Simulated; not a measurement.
Values are calculated unless marked as measured or tabulated.
Species: Au. Configuration: [Xe] 4f14 5d9 6s1 6p1 (not the ground configuration). Level of theory: scalar-relativistic Kohn-Sham, r2SCAN, spin-polarised, spherical densities, finite nucleus; open shells are filled with parallel spins first (spin-orbit coupling, left out, can overturn this in heavy ions); meta-GGA in the generalised Kohn-Sham scheme; Fermi nuclear charge, rms radius 5.4371 fm (a radial shooting solver on a logarithmic mesh with Libxc functionals).

Radial electron density D(r) = 4 pi r^2 rho(r):

r (bohr)  D(r) (e/bohr)  spin D(r)
0.000869          8.420   0.000540
0.001197          13.50   0.000858
0.001635          20.97    0.00132
0.002251          32.06    0.00197
0.003076          46.79    0.00280
0.004236          65.60    0.00373
0.005787          85.38    0.00447
0.007969          102.3    0.00460
0.01089           109.6    0.00371
0.01499           105.0    0.00215
0.02048           97.40    0.00224
0.02821           104.8    0.00769
0.03853           131.6     0.0189
0.05307           148.2     0.0308
0.0725            128.6     0.0459
0.09984           116.2     0.0780
0.1364            136.7     0.0734
0.1878            113.7   -0.00271
0.2566            75.17     0.0750
0.3534            88.66      0.189
0.4828            70.83     0.0268
0.6648            32.99      0.182
0.9083            21.73      0.556
1.251             14.21      0.723
1.709             6.534      0.921
2.353             2.537      0.956
3.215            0.9689      0.656
4.427            0.3210      0.288
6.048           0.08553     0.0839
8.329           0.01362     0.0136
11.38          0.001041    0.00104

D(r) has 4 maxima, at r = 0.0112, 0.0522, 0.144, 0.377 bohr, and minima at 0.0218, 0.0929, 0.265 bohr, inside which lie 1.89, 10.99, 29.92 electrons.

Timing: the run behind this took 0.33 s (wall time) on one thread (processor not recorded).
